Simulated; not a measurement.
Values are calculated unless marked as measured or tabulated.
Rf4+, configuration [Rn] 5f14. Code: a radial shooting solver on a logarithmic mesh with Libxc functionals. Model: scalar-relativistic Kohn-Sham, BP86, spin-polarised, spherical densities, finite nucleus; Fermi nuclear charge, rms radius 5.95 fm (estimated from 0.836 A^(1/3) + 0.57 fm).

Local quantities along the radius. ELF = 1/(1 + alpha^2) is the electron localisation function; alpha = (tau - tau_W)/tau_unif compares the Pauli kinetic energy density with that of the uniform gas (summed over spins). tau is taken from the large components.

```
   r/bohr * ELF (the largest magnitude, 1, reaches the edge; | marks zero)
0.0004825 |                                                      *
0.0006435 |                                                      *
0.0008651 |                                                      *
 0.001154 |                                                      *
 0.001539 |                                                      *
 0.002053 |                                                      *
  0.00276 |                                                      *
 0.003681 |                                                      *
 0.004909 |                                                     *
   0.0066 |                                                   *
 0.008803 |                                          *
  0.01174 |                          *
  0.01566 |                 *
  0.02105 |                         *
  0.02808 |                                      *
  0.03745 |                                       *
  0.05036 |                          *
  0.06716 |                   *
  0.08958 |                                 *
   0.1195 |                                   *
   0.1606 |                 *
   0.2142 |                              *
   0.2858 |                                     *
   0.3842 |                 *
   0.5124 |                          *
   0.6834 |                                 *
   0.9115 |                         *
    1.226 |                           *
    1.635 |                          *
     2.18 |           *
    2.931 |*
    3.909 *
```

On this mesh the ELF has minima near r = 0.016, 0.067, 0.16, 0.44, 1.1 bohr, which separate the shells, and maxima near 0.032 (0.75), 0.10 (0.70), 0.29 (0.69), 0.59 (0.63), 1.4 (0.53).

The run behind this needed 0.46 s on one thread (processor not recorded).
